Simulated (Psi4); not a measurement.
Here is a job for Psi4.
```
memory 2 GB

molecule {
-1 1
C    -0.03158867    1.10849493    0.00618882
S     0.01982142   -0.69556393   -0.00388339
H    -1.06837494    1.46368151   -0.03291479
H     0.43481506    1.50121040    0.91770101
H     0.50594923    1.51316136   -0.85978488
}

set {
  basis def2-sv(p)
}

energy('dlpno-mp2')
print_variables()
```

Q: What does this run give for the nuclear repulsion energy, MP2 correlation energy, number of basis functions, total energy?

A: 
```json
{
  "nuclear_repulsion_energy": "48.2298 Eh",
  "MP2 correlation energy": "-0.2638 Eh",
  "number_of_basis_functions": "38",
  "total_energy": "-437.217043 Ha"
}
```

The basis is small and has no diffuse functions, which anions need, so the energies would shift in a larger one.
